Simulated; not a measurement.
`N[SiH2]P` + `NC[S][GeH3]` → `NCSP` + `N[SiH2][GeH3]`  (redistribution)

Program: an electronic-structure code. Geometries: PBE0-D4/def2-TZVP. ΔE: electronic, gas phase. CCSD(T)/CBS is the MP2 limit (def2-TZVPP, def2-QZVPP) plus CCSD(T) − MP2 in def2-TZVPP, frozen cores. Functionals use def2-TZVPP. For Ge outer-core shells are correlated without core-valence functions, which leaves a few kJ/mol of doubt a bond. Scalar relativity is left out up to krypton. One conformer a species, not always the lowest.

| level | ΔE (kJ/mol) |
| --- | --- |
| B2PLYP | 32.3 |
| BLYP | 21.6 |
| r2SCAN | 28.7 |
| HF/def2-QZVPP | 41.3 |

Question: What does CCSD(T)/CBS give? (Best estimate.)

Answer: the program gave: +34.7 kJ/mol. The listed levels differ from it by -2.4, -13.1, -6.0, 6.6 kJ/mol.

Largest T1 diagnostic among the species: 0.012.

From r2SCAN to r2SCAN0 (25 % exact exchange), in def2-TZVPP and without D4, ΔE moves by +3.7 kJ/mol. At CCSD(T), def2-SVP lies +11.4 kJ/mol from the extrapolated value and def2-TZVPP +3.5 kJ/mol.

CCSD(T)/CBS has its own doubt, a few kJ/mol and more with outer-core shells, so smaller differences from it don't rank the levels.

Wall-clock times of runs on species here (9 to 11 atoms): PBE0-D4/def2-TZVPP single point (4 runs), 2 to 4.5 s each; PBE0-D4/def2-TZVP vibrational analysis (4 runs), 77 s to 3.3 min each. They ran on 2 to 4 threads of various Arm Neoverse and Intel Xeon processors. The hosts were shared, so the times are rough. The program was a development build.
